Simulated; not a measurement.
Numerical settings for the actinium ion Ac+, [Rn] 7s2. All-electron calculation, Dirac Kohn-Sham, PBE, spin-unpolarised, spherical densities, finite nucleus; Fermi nuclear charge, rms radius 5.6697 fm. Program: a radial shooting solver on a logarithmic mesh with Libxc functionals. The defaults (mesh step 0.008 in ln r, mesh end at 40 bohr or more with all orbitals vanishing there, Anderson mixing 0.5 over 9 steps, residual threshold near 1e-9 with the energy settled to 1e-9 hartree or 1e-11 of itself, here a cap of 87 iterations) give E = -25773.275 hartree and 7s1/2 at -9.253 eV in 15 iterations. Run on one thread of a shared host, so times are rough (Arm Neoverse N1): 0.24 s of CPU time, 0.24 s wall, 15 iterations on 2398 mesh points. Changes against that run (0 stands for a change within the tolerance of the run):

| setting | iterations | converged | E (mhartree) | e(7s1/2) (meV) | CPU (s) |
|---|---|---|---|---|---|
| mesh step in ln r 0.003 | 16 | yes | 0 | 0 | 0.63 |
| mesh step in ln r 0.12 | 4 | no | diverged | - | 0.02 |
| mesh step in ln r 0.012 | 15 | yes | 0 | 0 | 0.17 |
| mesh end (bohr) 20 | 15 | yes | 0 | 0 | 0.23 |
| mesh end (bohr) 8 | 15 | yes | +9.31 | +296 | 0.22 |
| residual threshold 1e-16 | 87 | no | 0 | 0 | 0.68 |
| residual threshold 0.001 | 9 | yes | 0 | +0.228 | 0.18 |
| mixing 0.05 | 20 | yes | 0 | 0 | 0.31 |
| linear mixing, mixing 0.2 | 87 | no | 0 | 0 | 0.92 |
| linear mixing, mixing 1 | 87 | no | +6.07e+03 | -5.34e+03 | 2 |
| mixing history 3 | 16 | yes | 0 | 0 | 0.24 |
| iteration cap 5 | 5 | no | +2.35 | +97.3 | 0.1 |

Settings that end as converged yet miss the energy by more than 1 mhartree: mesh end (bohr) 8 (+0.00931 hartree). A mesh that ends early acts as a hard wall.
